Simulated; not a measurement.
Reactions of C$_{2}$H$_{8}$BFSi (`B[SiH](C)CF`).

Gas-phase electronic energies from the program, PBE0-D4/def2-TZVP geometries. CCSD(T)/CBS is the MP2 limit (def2-TZVPP, def2-QZVPP) plus CCSD(T) − MP2 in def2-TZVPP, frozen cores. This one scheme is used for every species. Double bonds are as drawn, so ΔE can hold a change between cis and trans. DFT in def2-TZVPP. def2 core potentials past Kr. For Br, Ge, I, Se outer-core shells are correlated without core-valence functions, which leaves a few kJ/mol of doubt a bond. Scalar relativity is left out up to krypton. One conformer a species, not always the lowest. Close contacts that the SMILES don't draw, and that count in the energies: Cl···B 2.32 Å in `CB([SiH3])CCl`; Cl···B 2.22 Å in `B[SiH2]CCl`.

```
                                                                         reaction  MP2/CBS(def2) (kJ/mol)  ωB97X-V (kJ/mol)  CCSD(T)/CBS(def2) (kJ/mol)
                        `B[SiH](C)CF` + `CC[SiH2]F` → `B[SiH](F)CC` + `C[SiH2]CF`                       4                 2                           3
                         `B[SiH](C)CF` + `FC(F)(F)S` → `CSC(F)(F)F` + `B[SiH2]CF`                      41                38                          40
                          `B[SiH](C)CF` + `C/N=C/Cl` → `C[SiH](Cl)CF` + `B/C=N/C`                    -189              -174                        -181
                `B[SiH](C)CF` + `CB([SiH3])CCl` → `C[SiH]([SiH3])CF` + `BB(C)CCl`                     -29               -36                         -30
                    `B[SiH](C)CF` + `ClC[SiH2]Cl` → `B[SiH2]CCl` + `C[SiH](Cl)CF`                     -14                -9                          -9
      `B[SiH](C)CF` + `F[CH]([SiH3])[ZnH]` → `B[CH]([SiH3])[ZnH]` + `C[SiH](F)CF`                    -383              -343                        -361
                                    `B[SiH](C)CF` + `BrI` → `C[SiH](I)CF` + `BBr`                    -275              -245                        -252
                  `B[SiH](C)CF` + `Cl[SiH2][SeH]` → `B[Se][SiH2]Cl` + `C[SiH2]CF`                    -128              -111                        -119
`B[SiH](C)CF` + `[F][GeH2][CH2][SiH3]` → `C[SiH](F)CF` + `[BH2][GeH2][CH2][SiH3]`                     -97               -82                         -93
            `B[SiH](C)CF` + `C[CH2][Zn][CH3]` → `B[SiH](C)CC` + `[CH3][Zn][CH2]F`                      -3                -4                          -4
```

Largest T1 diagnostic: 0.015, for `F[CH]([SiH3])[ZnH]`.

Wall-clock times of runs on species here (2 to 16 atoms): PBE0-D4/def2-TZVPP single point (28 runs), 0.5 to 11 s each on 2 to 4 threads; MP2/def2-QZVPP single point (21 runs), 2.8 to 52 s each on 2 to 4 threads, plus one NVIDIA H100 GPU for one of the runs; CCSD(T)/def2-QZVPP single point (3 runs), 7 to 43 s each on 2 to 4 threads, plus one NVIDIA H100 GPU for one of the runs; PBE0-D4/def2-TZVP vibrational analysis (16 runs), 6.5 s to 4 min each on 2 to 4 threads, plus one NVIDIA H100 GPU for 2 of the runs. They ran on various AMD EPYC, Arm Neoverse and Intel Xeon processors (where recorded). Some hosts and some GPUs were shared, so the times are rough. The program was a development build.
